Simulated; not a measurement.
The numbers below are computed, except where a source is named.
All-electron atom: As3+ in [Ne] 3s2 3p4 3d10 4s2 5s2 (not the ground configuration).

Code: a radial shooting solver on a logarithmic mesh with Libxc functionals. Model: Dirac Kohn-Sham, PBE, spin-unpolarised, spherical densities, finite nucleus; open shells are shared between the two j in proportion to 2j + 1; Fermi nuclear charge, rms radius 4.0968 fm.

Energy parts (eV):
| part | energy |
|---|---|
| total | -61134.042 |
| kinetic | 62519.004 |
| electron-nucleus | -145547.545 |
| Hartree | 24090.265 |
| exchange-correlation | -2195.766 |

Orbitals (lengths in bohr, moments of r in powers of bohr; r(max) is where P^2 peaks):
orbital     occ.  eigenvalue (eV)      <r>       <r^4>   <1/r>   r(max)  small-component weight
1s1/2          2        -11805.17  0.04549  0.00001997   33.47  0.02973                1.43e-02
2s1/2          2        -1567.304   0.2023    0.004052   7.424   0.1700                2.79e-03
2p1/2          2        -1409.970   0.1744    0.002819   7.389   0.1340                2.78e-03
2p3/2          4        -1373.269   0.1781    0.003022   7.174   0.1371                2.72e-03
3s1/2          2        -263.8114   0.5876      0.2483   2.439   0.5179                6.74e-04
3p1/2    1.33333        -210.3231   0.5941      0.2854   2.326   0.5099                6.27e-04
3p3/2    2.66667        -205.0268   0.6036      0.3035   2.276   0.5180                6.12e-04
3d3/2          4        -112.8499   0.6199      0.4586   2.032   0.4627                5.05e-04
3d5/2          6        -112.0215   0.6233      0.4680   2.019   0.4651                5.00e-04
4s1/2          2         -60.3445    1.551       10.99  0.8678    1.398                1.42e-04
5s1/2          2         -23.1304    3.353       216.0  0.3952    3.227                4.40e-05

The highest occupied level is 5s1/2 at -23.130 eV. Summed over all electrons, <r^2> = 38.02 bohr^2, which gives a Langevin (diamagnetic) susceptibility term of -30.1 x 10^-6 cm^3/mol.

The run behind this needed 0.08 s of wall time on one thread (processor not recorded).
